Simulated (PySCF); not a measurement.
A PySCF script (with the pyscf-properties extension) for the NMR shieldings of `InChI=1S/C2H7BO2Si/c1-2-6-5-3-4-1/h3H,1-2,6H2`, on a GFN2-xTB geometry:

```python
import basis_set_exchange as bse
import numpy as np
from pyscf import gto, dft
from pyscf.prop import nmr

atoms = """
B    -1.598934   -0.681810    0.532813
O    -0.654869   -1.516107    0.083725
C     0.695472   -1.135036   -0.123168
C     0.887052    0.244558   -0.758469
Si   -0.091880    1.505769    0.289334
O    -1.380917    0.636863    0.769281
H    -2.663861   -1.132804    0.717553
H     1.129309   -1.917540   -0.757433
H     1.205322   -1.161162    0.849032
H     0.496542    0.217217   -1.777043
H     1.955037    0.440510   -0.828071
H    -0.623424    2.605329   -0.509891
H     0.640763    1.894698    1.494608
"""
names = dict.fromkeys(["B", "O", "C", "Si", "H"], "pcSseg-1")
basis = {el: gto.basis.parse(bse.get_basis(n, elements=[el], fmt="nwchem")) for el, n in names.items()}
mol = gto.M(atom=atoms, basis=basis, charge=0, verbose=0)
mf = dft.RKS(mol, xc="PBE0")
mf.grids.level = 2
mf.grids.alignment = dft.numint.BLKSIZE   # the property module wants whole blocks of grid points
mf.conv_tol = 1e-9
mf.kernel()

calc = nmr.RKS(mf)   # GIAO
C = mf.mo_coeff
Co = C[:, mf.mo_occ > 0]
resp = mf.gen_response(singlet=True, hermi=2)
def vind(x):   # induced exchange potential for any number of trial vectors
    d = np.einsum("pi,xij,qj->xpq", C, 2 * x.reshape(-1, C.shape[1], Co.shape[1]), Co, optimize=True)
    return np.einsum("xpq,pi,qj->xij", resp(d - d.transpose(0, 2, 1)), C, Co, optimize=True).ravel()
mo1, _ = nmr.rhf.solve_mo1(calc, with_cphf=vind)
sigma = calc.kernel(mo1)
for i, s in enumerate(sigma):   # ppm
    print("%2d %-2s %9.2f" % (i, mol.atom_pure_symbol(i), np.trace(s) / 3))
```

Problem. What are the results?

Solution. 
```
 0 B      76.97
 1 O     195.20
 2 C     123.77
 3 C     171.48
 4 Si    375.74
 5 O     222.55
 6 H      27.68
 7 H      27.03
 8 H      27.36
 9 H      30.24
10 H      31.02
11 H      26.53
12 H      26.48
```

These numbers come from an equivalent density-fitted implementation of the same equations, which agrees with the script to about 0.01 ppm for H and up to a few tenths of a ppm for heavy atoms, so last digits may differ.

Size and cost of the density-fitted run: 144 basis functions, 13 s wall time on 1 thread of an Arm Neoverse V2, shared host; peak memory 0.7 GiB.
